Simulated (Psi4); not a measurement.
Intended: Cl₄Te, charge +1, doublet, at a GFN2-xTB geometry (a state made from the parent by changing its charge; the spin is typed, not shown lowest) (all electrons, no relativity), PBE/3-21G (Psi4).

Psi4 was given this input:
```
memory 2 GB

molecule mol {
1 2
  Te   -0.005723    0.012366    0.266931
  Cl    1.113373   -1.434956   -1.088995
  Cl    1.852796    1.507257    0.739926
  Cl   -1.062936    1.325968   -1.263560
  Cl   -1.885727   -1.436095    0.796134
}

set basis 3-21g
set reference uks
set scf_type rijcosx

energy('pbe')
print_variables()
```

The log (banner, timings and long lists left out):

```
Traceback (most recent call last):
  File "psi4", line 375, in <module>
  File "<string>", line 26, in <module>

RuntimeError:
Fatal Error: RIJCOSX is not a valid choice
The most recent 5 function calls were:

psi::PsiException::PsiException(std::__cxx11::basic_string<char, std::char_traits<char>, std::allocator<char> >, char const*, int)
psi::Data::assign(std::__cxx11::basic_string<char, std::char_traits<char>, std::allocator<char> >)
psi::Options::set_global_str(std::__cxx11::basic_string<char, std::char_traits<char>, std::allocator<char> > const&, std::__cxx11::basic_string<char, std::char_traits<char>, std::allocator<char> > const&)

Printing out the relevant lines from the Psithon --> Python processed input file:
      Cl   -1.885727   -1.436095    0.796134
    ""","mol")
    core.IO.set_default_namespace("mol")
    core.set_global_option("BASIS", "3-21g")
    core.set_global_option("REFERENCE", "uks")
--> core.set_global_option("SCF_TYPE", "rijcosx")
    energy('pbe')
    print_variables()

!----------------------------------------------------------------------------------!
!                                                                                  !
! Fatal Error: RIJCOSX is not a valid choice                                       !
! The most recent 5 function calls were:                                           !
! psi::PsiException::PsiException(std::__cxx11::basic_string<char,                 !
!     std::char_traits<char>, std::allocator<char> >, char const*, int)            !
! psi::Data::assign(std::__cxx11::basic_string<char, std::char_traits<char>,       !
!     std::allocator<char> >)                                                      !
! psi::Options::set_global_str(std::__cxx11::basic_string<char,                    !
!     std::char_traits<char>, std::allocator<char> > const&,                       !
!     std::__cxx11::basic_string<char, std::char_traits<char>,                     !
!     std::allocator<char> > const&)                                               !
!                                                                                  !
!----------------------------------------------------------------------------------!
```

**Question.** Why isn't this the intended calculation, and what should change?

**Answer.** scf_type has a value that isn't offered. The program stops before any SCF cycle: `Fatal Error: RIJCOSX is not a valid choice`. Mend: df, pk, direct or cd, or the default.
```diff
 set reference uks
-set scf_type rijcosx
+set scf_type pk
```
The mended run converges to -8416.07657 Eh.
